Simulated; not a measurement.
FeC5O5⁻, that is Fe(CO)5 with one electron more. Total charge -1; doublet. Geometry r2SCAN-D4/def2-SVP, that of the neutral singlet.

Cartesian coordinates in Å:
```
Fe 0.000 0.000 0.000
C 1.335 1.186 0.194
O 2.187 1.944 0.318
C -1.334 -1.187 -0.194
O -2.186 -1.945 -0.318
C -0.411 0.721 -1.587
O -0.674 1.184 -2.607
C -0.771 0.623 1.492
O -1.266 1.023 2.450
C 1.181 -1.343 0.096
O 1.940 -2.206 0.157
```

At PBE-D4/def2-TZVPD, r2SCAN-D4/def2-TZVPD, PBE0-D4/def2-TZVPD the highest occupied level of the charge -1 doublet lies above zero (up to 2.65 eV). By energy differences it is unbound by 0.13 eV (vertical, against the charge 0 singlet, at PBE-D4/def2-TZVPD) and held by the finite basis. At PBE-D4/def2-TZVPD the gap within one spin of the charge -1 doublet nearly closes, so an electron or hole may be smeared out by delocalisation error.

Estimate the α-spin orbital energies around the gap (eV) with PBE-D4/def2-TZVPD, r2SCAN-D4/def2-TZVPD, PBE0-D4/def2-TZVPD.


```json
{"orbital": "HOMO−5", "PBE-D4/def2-TZVPD": "-5.42", "r2SCAN-D4/def2-TZVPD": "-5.86", "PBE0-D4/def2-TZVPD": "-7.03"}
{"orbital": "HOMO−4", "PBE-D4/def2-TZVPD": "-2.53", "r2SCAN-D4/def2-TZVPD": "-2.99", "PBE0-D4/def2-TZVPD": "-3.54"}
{"orbital": "HOMO−3", "PBE-D4/def2-TZVPD": "-2.50", "r2SCAN-D4/def2-TZVPD": "-2.78", "PBE0-D4/def2-TZVPD": "-3.54"}
{"orbital": "HOMO−2", "PBE-D4/def2-TZVPD": "-1.26", "r2SCAN-D4/def2-TZVPD": "-1.45", "PBE0-D4/def2-TZVPD": "-2.46"}
{"orbital": "HOMO−1", "PBE-D4/def2-TZVPD": "-1.24", "r2SCAN-D4/def2-TZVPD": "-1.41", "PBE0-D4/def2-TZVPD": "-2.46"}
{"orbital": "HOMO", "PBE-D4/def2-TZVPD": "2.65", "r2SCAN-D4/def2-TZVPD": "2.54", "PBE0-D4/def2-TZVPD": "1.14"}
{"orbital": "LUMO", "PBE-D4/def2-TZVPD": "2.68", "r2SCAN-D4/def2-TZVPD": "2.73", "PBE0-D4/def2-TZVPD": "3.25"}
{"orbital": "LUMO+1", "PBE-D4/def2-TZVPD": "2.86", "r2SCAN-D4/def2-TZVPD": "2.98", "PBE0-D4/def2-TZVPD": "3.59"}
{"orbital": "LUMO+2", "PBE-D4/def2-TZVPD": "2.90", "r2SCAN-D4/def2-TZVPD": "3.08", "PBE0-D4/def2-TZVPD": "3.79"}
{"orbital": "LUMO+3", "PBE-D4/def2-TZVPD": "2.94", "r2SCAN-D4/def2-TZVPD": "3.19", "PBE0-D4/def2-TZVPD": "3.80"}
{"orbital": "LUMO+4", "PBE-D4/def2-TZVPD": "2.95", "r2SCAN-D4/def2-TZVPD": "3.20", "PBE0-D4/def2-TZVPD": "3.93"}
{"orbital": "LUMO+5", "PBE-D4/def2-TZVPD": "3.00", "r2SCAN-D4/def2-TZVPD": "3.27", "PBE0-D4/def2-TZVPD": "3.93"}
{"orbital": "β HOMO", "PBE-D4/def2-TZVPD": "-1.10", "r2SCAN-D4/def2-TZVPD": "-1.21", "PBE0-D4/def2-TZVPD": "-1.76"}
{"orbital": "β LUMO", "PBE-D4/def2-TZVPD": "2.89", "r2SCAN-D4/def2-TZVPD": "3.04", "PBE0-D4/def2-TZVPD": "3.33"}
```

Wall times with 11 atoms in the input: PBE-D4/def2-TZVPD single point, 65 s; PBE0-D4/def2-TZVPD single point, 2.2 min; r2SCAN-D4/def2-TZVPD single point, 2.3 min. They ran on 4 threads of Intel Xeon 6975P-C. Launch command: `dft run in.yaml --threads 4 --pin off --events-out ev --progress --plain --max-ram 8704MiB`. Each time covers all that its run computed. The hosts were shared, so the times are rough. The program was a development build.
